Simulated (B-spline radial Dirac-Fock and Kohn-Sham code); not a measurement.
# K-line shifts caused by a second vacancy in Ds⁶⁹⁺

System: darmstadtium as Ds⁶⁹⁺ in the configuration [Kr] 4d5 (predicted ground configuration).

Model: Dirac-Fock (average of configuration) total-energy differences with a finite nucleus, the Breit interaction including its frequency dependence, and self-energy and vacuum-polarisation corrections. Program: a radial atomic solver. Each two-hole energy is an average over J within one jj subconfiguration, not an observable level; in light atoms, where LS coupling holds, the j-resolved values are not observed lines, and for a K spectator the Kα1 hypersatellite is nearly forbidden. No correlation.

Lines without a spectator: Kα2 (K-L2) 145956.7 eV, Kα1 (K-L3) 155624.9 eV, Kβ3 (K-M2) 172445.6 eV, Kβ1 (K-M3) 174854.8 eV. Shifts in eV with one spectator hole (a dash: not computed, or left out as unreliable):

```csv
spectator hole,Kα2,Kα1,Kβ3,Kβ1
K (1s),+2001.7,+2404.8,+2684.4,+2785.6
L2 (2p1/2),+323.7,+522.4,–,+808.1
L3 (2p3/2),+119.4,+175.6,+378.6,–
M2 (3p1/2),–,+99.0,+150.1,+184.6
M3 (3p3/2),+24.19,–,+83.4,+95.2
M4 (3d3/2),+5.58,+7.18,–,–
M5 (3d5/2),-0.93,+7.84,–,–
```
